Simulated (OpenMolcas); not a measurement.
Pa4+ with 6 ligands (chloride) in trigonal prismatic coordination (D3h), a polar angle of 54.5° against the regular 49.1°. A charge of +0.333 e stands 2.6 Å behind each ligand. Ligand basis ANO-RCC-VDZP.

```yaml
Program: OpenMolcas
Method: "SS-CASPT2, IPEA 0.25 Eh, imaginary shift 0.1 Eh (closed shells correlated: 6s 6p and the ligand valence shells)"
Basis: ANO-RCC-VDZP [8s7p5d3f1g]
Scalar_Hamiltonian: DKH2, point nucleus
Active_space: 1 electron in 7 orbitals (5f)
State_averaging: 2S+1 = 2 odd, 7 roots
Spin-orbit_coupling: state interaction with AMFI integrals over the reference wave functions
```

All ligands move together. At R = 2.66 Å the width of the lowest J multiplet is 1327 cm-1, and at R = 2.72 Å it is 1150 cm-1.

Q: A third run gives 2193 cm-1. What distance was it run at?

A: With a power law R^-n the two known points give n = -ln(1150 / 1327) / ln(2.72 / 2.66) = 6.42. Then R = 2.66 × (1327 / 2193)^(1/6.42) = 2.460 Å. The run was at 2.49 Å, so the estimate is off by -0.030 Å.

Roots that are degenerate in the reference are averaged as groups; the widest CASPT2 spread within a group is 190 cm-1 (the 2-fold group of multiplicity 2 near 3660 cm-1 above the lowest state of its run, R = 2.49). Shifts and gaps below about the spread of the groups concerned are not significant. Over all roots computed the reference weight is 0.66 in R = 2.49, 0.66 to 0.67 in R = 2.66, 0.66 to 0.67 in R = 2.72; a low but even weight reflects the number of correlated electrons. Splittings of an f shell from a small cluster at a set distance can be off by tens of per cent, mostly too small. No measured value stands beside these numbers; the geometry was imposed, not optimised, and the real ion may take another.

Time and hardware: 3 timed runs behind this (inputs of 7 atoms) needed 2.7 to 3.6 min of wall time each, on one thread of Arm Neoverse V2 or Intel Xeon Platinum 8259CL (Skylake/Cascade Lake). Launch command: `OMP_NUM_THREADS=1 MOLCAS_MEM=2457 MOLCAS_PROJECT=a pymolcas a.inp > a.log`. The hosts were shared, so the times are rough.
